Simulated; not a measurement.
Ln(fmdH)3: r2SCAN-D4/def2-TZVP single points on relaxed structures, gas phase. Core potentials for Ce, Dy, Er, Gd, Ho, Nd, Pr, Sm, Tb, Tm, Yb, no spin–orbit coupling. HOMO and LUMO are taken over both spins. With an open 4f shell the SCF may have ended above the lowest state. The structures are stationary points that may keep the symmetry of their start. Remarks come from the PBE and PBE0 runs and from stability tests at other levels; not every state was tested.

Problem. Estimate the order by gap (eV), lowest first.
A. Tb(fmdH)3 (C3H9N6Tb) (septet)
B. Ce(fmdH)3 (C3H9CeN6) (doublet)
C. Sm(fmdH)3 (C3H9N6Sm) (sextet)
D. Tm(fmdH)3 (C3H9N6Tm) (triplet)
E. Nd(fmdH)3 (C3H9N6Nd) (quartet)
F. Ho(fmdH)3 (C3H9HoN6) (quintet)
G. Pr(fmdH)3 (C3H9N6Pr) (triplet)
H. Gd(fmdH)3 (C3H9GdN6) (octet)
I. Er(fmdH)3 (C3H9ErN6) (quartet)
J. Dy(fmdH)3 (C3H9DyN6) (sextet)

Solution. C (1.22), B (1.33), G (1.45), D (1.60), A (1.89), J (2.01), E (2.48), F (3.15), I (3.27), H (4.51).

In full:

```csv
species,atoms,state,geometry,HOMO (eV),LUMO (eV),gap (eV),point group (within 0.1 Å),remarks
Ce(fmdH)3 (C3H9CeN6),19,doublet,r2SCAN-D4/def2-SVP,-2.71,-1.38,1.33,–,–
Pr(fmdH)3 (C3H9N6Pr),19,triplet,PBE-D4/def2-SVP,-4.16,-2.72,1.45,–,–
Nd(fmdH)3 (C3H9N6Nd),19,quartet,PBE-D4/def2-SVP,-5.17,-2.69,2.48,C3,–
Sm(fmdH)3 (C3H9N6Sm),19,sextet,r2SCAN-D4/def2-SVP,-5.21,-3.99,1.22,–,spin-contaminated (⟨S²⟩ up to 8.90)
Gd(fmdH)3 (C3H9GdN6),19,octet,PBE-D4/def2-SVP,-5.17,-0.66,4.51,D3,–
Tb(fmdH)3 (C3H9N6Tb),19,septet,r2SCAN-D4/def2-SVP,-3.67,-1.78,1.89,D3,–
Dy(fmdH)3 (C3H9DyN6),19,sextet,PBE-D4/def2-SVP,-4.99,-2.98,2.01,–,–
Ho(fmdH)3 (C3H9HoN6),19,quintet,PBE0-D4/def2-SVP,-5.20,-2.05,3.15,–,–
Er(fmdH)3 (C3H9ErN6),19,quartet,r2SCAN-D4/def2-SVP,-5.22,-1.95,3.27,–,–
Tm(fmdH)3 (C3H9N6Tm),19,triplet,PBE0-D4/def2-SVP,-5.14,-3.54,1.60,–,–
Yb(fmdH)3 (C3H9N6Yb),19,doublet,PBE-D4/def2-SVP,-5.11,-4.43,0.68,C2,–
```

The gap (eV) runs from 0.68 (Yb(fmdH)3) to 4.51 (Gd(fmdH)3).

Wall-clock times with 19 atoms in the input, where recorded: PBE-D4/def2-SVP relaxation (5 runs), 60 s to 4.4 min each; PBE0-D4/def2-TZVP single point (11 runs), 45 s to 19 min each; r2SCAN-D4/def2-TZVP single point (10 runs), 39 s to 12 min each; PBE0-D4/def2-SVP relaxation (2 runs), 7.7 to 13 min each; r2SCAN-D4/def2-SVP relaxation (4 runs), 11 to 23 min each. They ran on 4 threads of various AMD EPYC, Arm Neoverse and Intel Xeon processors. Each time covers all that its run computed. The hosts were shared with other jobs. The program was a development build.
